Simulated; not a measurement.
Reactions of AlH$_{6}$NOSSi, SMILES `[NH2][Al]([SH])[O][SiH3]`.

Computed with an electronic-structure code on PBE0-D4/def2-TZVP structures; ΔE is electronic, products minus reactants. CBS: MP2 limit from def2 TZ/QZ plus the TZ coupled-cluster correction, frozen cores. This one scheme is used for every species. Functionals use def2-TZVPP. def2 core potentials past Kr. For Ge, In outer-core shells are correlated without core-valence functions, which leaves a few kJ/mol of doubt a bond. Scalar relativity is left out up to krypton. Each species was taken in one conformer, which may not be the lowest.

| reaction | HF/CBS(def2) (eV) | CCSD/CBS(def2) (eV) | ωB97X-V (eV) | CCSD(T)/CBS(def2) (eV) |
| --- | --- | --- | --- | --- |
| `[NH2][Al]([SH])[O][SiH3]` + `S[CH2][GeH3]` → `[SiH3]S[CH2][GeH3]` + `[NH2][Al]([OH])[SH]` | 0.86 | 0.62 | 0.60 | 0.58 |
| `[NH2][Al]([SH])[O][SiH3]` + `[OH][InH2]` → `[SiH3][O][InH2]` + `[NH2][Al]([OH])[SH]` | 0.06 | 0.05 | 0.07 | 0.05 |
| `[NH2][Al]([SH])[O][SiH3]` + `OC1[SiH2]S1` → `[SiH3]OC1[SiH2]S1` + `[NH2][Al]([OH])[SH]` | 0.48 | 0.35 | 0.34 | 0.33 |
| `[NH2][Al]([SH])[O][SiH3]` + `[SH][AlH][SH]` → `[SiH3][S][AlH][SH]` + `[NH2][Al]([OH])[SH]` | 0.83 | 0.57 | 0.54 | 0.52 |
| `[NH2][Al]([SH])[O][SiH3]` + `BO` → `BO[SiH3]` + `[NH2][Al]([OH])[SH]` | 0.35 | 0.33 | 0.33 | 0.33 |
| `[NH2][Al]([SH])[O][SiH3]` + `[Cl][Ge][Cl]` → `[NH2][Al]([SH])[Cl]` + `[SiH3][O][Ge][Cl]` | 0.17 | 0.10 | 0.07 | 0.09 |
| `[NH2][Al]([SH])[O][SiH3]` + `[CH3][InH][SH]` → `[NH2][Al]([SH])[SH]` + `[CH3][InH][O][SiH3]` | 1.05 | 0.90 | 0.88 | 0.86 |
| `[NH2][Al]([SH])[O][SiH3]` + `N#CCF` → `[NH2][Al]([SH])[CH2]F` + `N#CO[SiH3]` | 2.59 | 2.50 | 2.34 | 2.47 |
| `[NH2][Al]([SH])[O][SiH3]` + `[F][Al]([SH])[SH]` → `[NH2][Al]([F])[SH]` + `[SiH3][O][Al]([SH])[SH]` | -0.03 | -0.02 | -0.02 | -0.02 |
| `[NH2][Al]([SH])[O][SiH3]` + `CSCS` → `CSCS[SiH3]` + `[NH2][Al]([OH])[SH]` | 0.92 | 0.61 | 0.57 | 0.55 |

Largest T1 diagnostic: 0.017, for `[OH][InH2]`.

Wall times of runs on species here (3 to 13 atoms): PBE0-D4/def2-TZVPP single point (26 runs), 0.65 to 6.5 s each on 2 to 4 threads; wB97X-V/def2-TZVPP single point (26 runs), 2.3 to 15 s each on 2 to 4 threads; CCSD(T)/def2-TZVPP single point (26 runs), 2.5 s to 6.5 min each on 2 to 4 threads, plus one NVIDIA H100 GPU for 2 of the runs; PBE0-D4/def2-TZVP vibrational analysis (24 runs), 6.5 s to 3.7 min each on 2 to 4 threads, plus one NVIDIA H100 GPU for one of the runs. They ran on various AMD EPYC and Arm Neoverse processors (where recorded). Some hosts and some GPUs were shared, so the times are rough. The program was a development build.
